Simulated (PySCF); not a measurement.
## Electron correlation in Sb³⁺ (antimony, charge +3)

[Kr] 4d10 5s2, closed-shell 1S. All numbers are calculated (PySCF 2.14, the spin-free X2C one-electron Hamiltonian (Gaussian nucleus), in aug-cc-pwCVTZ-DK3). Frozen: [Kr] 4d10; 2 electrons correlated.

With two correlated electrons CCSD is exact within the correlated space (frozen core and kept virtual orbitals).

```json
{"level": "CCSD", "correlation energy (mhartree)": "-35.78"}
```

Diagnostics: T1 = 0.0032, D1 = 0.0045, largest double amplitude 0.097.

Question: Is a single reference adequate?

Answer: Mostly. T1 lies below 0.03, but a double amplitude of this size points to a near-degeneracy that CCSD handles and MP2 describes poorly.
